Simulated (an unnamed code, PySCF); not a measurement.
B(Cl)(NHMe)(OMe) (C2H7BClNO), SMILES CNB(Cl)OC. Atoms are numbered in the order given.

```xyz
13

B      0.1446    -0.0540     0.1574
Cl     0.6290     1.5344     0.8300
N     -0.7923    -0.1257    -0.8882
C     -1.4802     0.9606    -1.5573
H     -1.0381    -1.0449    -1.2399
H     -2.5760     0.8842    -1.4431
H     -1.2542     0.9851    -2.6380
H     -1.1610     1.9165    -1.1234
O      0.7365    -1.1421     0.7219
C      0.4537    -2.4531     0.2977
H      0.7201    -2.6076    -0.7647
H      1.0481    -3.1517     0.9043
H     -0.6149    -2.7063     0.4299
```

Geometry: B3LYP-D3(BJ)/def2-SVP. Other conformers were not sampled.

Two levels are set side by side: PBE-D3(BJ)/def2-SVP (unnamed code) and B3LYP-D3(BJ)/def2-SVP (unnamed code). Each level has its own optimised geometry; the coordinates shown are those of the second. Frequencies come from the Hessian of PySCF at each geometry. Differences are taken from unrounded values.

```json
[
 {"quantity": "mean bond length (Å)", "B3LYP-D3(BJ)": "1.254"},
 {"quantity": "bond B1–Cl2 (Å)", "B3LYP-D3(BJ)": "1.792"},
 {"quantity": "bond B1–N3 (Å)", "B3LYP-D3(BJ)": "1.406"},
 {"quantity": "bond B1–O9 (Å)", "B3LYP-D3(BJ)": "1.361"},
 {"quantity": "bond N3–C4 (Å)", "B3LYP-D3(BJ)": "1.449"},
 {"quantity": "bond O9–C10 (Å)", "B3LYP-D3(BJ)": "1.407"},
 {"quantity": "bond N3–H5 (Å)", "B3LYP-D3(BJ)": "1.014"},
 {"quantity": "bond C4–H6 (Å)", "B3LYP-D3(BJ)": "1.104"},
 {"quantity": "bond C4–H7 (Å)", "B3LYP-D3(BJ)": "1.104"},
 {"quantity": "bond C4–H8 (Å)", "B3LYP-D3(BJ)": "1.097"},
 {"quantity": "bond C10–H11 (Å)", "B3LYP-D3(BJ)": "1.106"},
 {"quantity": "bond C10–H12 (Å)", "B3LYP-D3(BJ)": "1.100"},
 {"quantity": "bond C10–H13 (Å)", "B3LYP-D3(BJ)": "1.106"},
 {"quantity": "highest harmonic wavenumber (cm⁻¹)", "B3LYP-D3(BJ)": "3604"},
 {"quantity": "mean harmonic wavenumber (cm⁻¹)", "B3LYP-D3(BJ)": "1375"},
 {"quantity": "zero-point energy (kcal/mol)", "B3LYP-D3(BJ)": "64.89"}
]
```

### Question
What does PBE-D3(BJ) give, and how far is it from B3LYP-D3(BJ)? (The exact figures need the calculation; the answer reports its results.)

### Answer

```json
[
 {"quantity": "mean bond length (Å)", "PBE-D3(BJ)": "1.261", "PBE-D3(BJ) minus B3LYP-D3(BJ)": "0.007"},
 {"quantity": "bond B1–Cl2 (Å)", "PBE-D3(BJ)": "1.791", "PBE-D3(BJ) minus B3LYP-D3(BJ)": "-0.001"},
 {"quantity": "bond B1–N3 (Å)", "PBE-D3(BJ)": "1.413", "PBE-D3(BJ) minus B3LYP-D3(BJ)": "0.007"},
 {"quantity": "bond B1–O9 (Å)", "PBE-D3(BJ)": "1.371", "PBE-D3(BJ) minus B3LYP-D3(BJ)": "0.010"},
 {"quantity": "bond N3–C4 (Å)", "PBE-D3(BJ)": "1.450", "PBE-D3(BJ) minus B3LYP-D3(BJ)": "0.000"},
 {"quantity": "bond O9–C10 (Å)", "PBE-D3(BJ)": "1.411", "PBE-D3(BJ) minus B3LYP-D3(BJ)": "0.005"},
 {"quantity": "bond N3–H5 (Å)", "PBE-D3(BJ)": "1.022", "PBE-D3(BJ) minus B3LYP-D3(BJ)": "0.008"},
 {"quantity": "bond C4–H6 (Å)", "PBE-D3(BJ)": "1.112", "PBE-D3(BJ) minus B3LYP-D3(BJ)": "0.008"},
 {"quantity": "bond C4–H7 (Å)", "PBE-D3(BJ)": "1.112", "PBE-D3(BJ) minus B3LYP-D3(BJ)": "0.008"},
 {"quantity": "bond C4–H8 (Å)", "PBE-D3(BJ)": "1.106", "PBE-D3(BJ) minus B3LYP-D3(BJ)": "0.009"},
 {"quantity": "bond C10–H11 (Å)", "PBE-D3(BJ)": "1.115", "PBE-D3(BJ) minus B3LYP-D3(BJ)": "0.009"},
 {"quantity": "bond C10–H12 (Å)", "PBE-D3(BJ)": "1.108", "PBE-D3(BJ) minus B3LYP-D3(BJ)": "0.008"},
 {"quantity": "bond C10–H13 (Å)", "PBE-D3(BJ)": "1.115", "PBE-D3(BJ) minus B3LYP-D3(BJ)": "0.009"},
 {"quantity": "highest harmonic wavenumber (cm⁻¹)", "PBE-D3(BJ)": "3522", "PBE-D3(BJ) minus B3LYP-D3(BJ)": "-82"},
 {"quantity": "mean harmonic wavenumber (cm⁻¹)", "PBE-D3(BJ)": "1339", "PBE-D3(BJ) minus B3LYP-D3(BJ)": "-37"},
 {"quantity": "zero-point energy (kcal/mol)", "PBE-D3(BJ)": "63.16", "PBE-D3(BJ) minus B3LYP-D3(BJ)": "-1.73"}
]
```

Exact exchange shortens and stiffens bonds; PBE has none. Differences between two approximate levels are no errors against the true value.
